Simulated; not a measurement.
The numbers below are computed, except where a source is named.
The actinium ion Ac55+, 34 electrons, occupied as [Ar] 3d10 4s2 4p4.

Code: a radial shooting solver on a logarithmic mesh with Libxc functionals. Model: scalar-relativistic Kohn-Sham, exchange-only LDA, spin-polarised, spherical densities, point nucleus; open shells are filled with parallel spins first (spin-orbit coupling, left out, can overturn this in heavy ions).

Energy parts (hartree):
part                   energy
total             -23318.6350
kinetic            27453.0941
electron-nucleus  -54609.2549
Hartree             4141.2517
exchange            -303.7259

Orbitals (lengths in bohr, moments of r in powers of bohr):
| orbital | occ. | eigenvalue (hartree) | <r^4> |
|---|---|---|---|
| 1s up | 1 | -4047.533 | 2.329e-07 |
| 1s down | 1 | -4047.422 | 2.329e-07 |
| 2s up | 1 | -839.0051 | 0.00003221 |
| 2s down | 1 | -838.9362 | 0.00003221 |
| 2p up | 3 | -722.7214 | 0.00002838 |
| 2p down | 3 | -722.6298 | 0.00002838 |
| 3s up | 1 | -288.7964 | 0.001070 |
| 3s down | 1 | -288.6947 | 0.001069 |
| 3p up | 3 | -255.9558 | 0.001217 |
| 3p down | 3 | -255.8430 | 0.001215 |
| 3d up | 5 | -227.2403 | 0.0009009 |
| 3d down | 5 | -227.1380 | 0.0008988 |
| 4s up | 1 | -139.1429 | 0.01499 |
| 4s down | 1 | -138.7436 | 0.01499 |
| 4p up | 3 | -126.8528 | 0.01793 |
| 4p down | 1 | -126.4518 | 0.01796 |

The highest occupied level is 4p down at -3440.9 eV. For comparison, the ionisation energy in NIST's Atomic Spectra Database is 3409 eV (theoretical). In exact Kohn-Sham theory the highest level is minus the ionisation energy, but local and semilocal functionals leave it too shallow, through self-interaction and a potential that decays too fast; potentials with the right tail come closer. Summed over all electrons, <r^2> = 1.144 bohr^2, which gives a Langevin (diamagnetic) susceptibility term of -0.906 x 10^-6 cm^3/mol. Spin moment in Bohr magnetons: 2.

Run time: the run behind this took 0.18 s of wall time on one thread (processor not recorded).
